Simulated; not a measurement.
Results of a calculation; reference values are marked as such.
Question: Coulomb parameter of the 3d shell of the chromium ion Cr2+ in the model configuration [Ar] 3d3 4s1, as a second difference U = [E(n + 0.5) + E(n - 0.5) - 2 E(n)] / (0.5)^2 with all orbitals relaxed. "Bare": the charge of the atom changes with n. "Screened": the 4s shell takes up the change at fixed total charge, which measures U(3d,3d) + U(4s,4s) - 2 U(3d,4s). Level of theory: scalar-relativistic Kohn-Sham, r2SCAN, spin-unpolarised, spherical densities, finite nucleus; meta-GGA in the generalised Kohn-Sham scheme; Fermi nuclear charge, rms radius 3.6452 fm (a radial shooting solver on a logarithmic mesh with Libxc functionals). Estimate both.

Answer: U(bare) = 16.143 eV, U(screened by 4s) = 3.391 eV, against the Slater integral F0(3d,3d) = 22.079 eV with frozen orbitals.

Time and hardware: 5 timed runs behind this needed 0.05 to 0.07 s of wall time each (median 0.06 s), on one thread (processor not recorded).
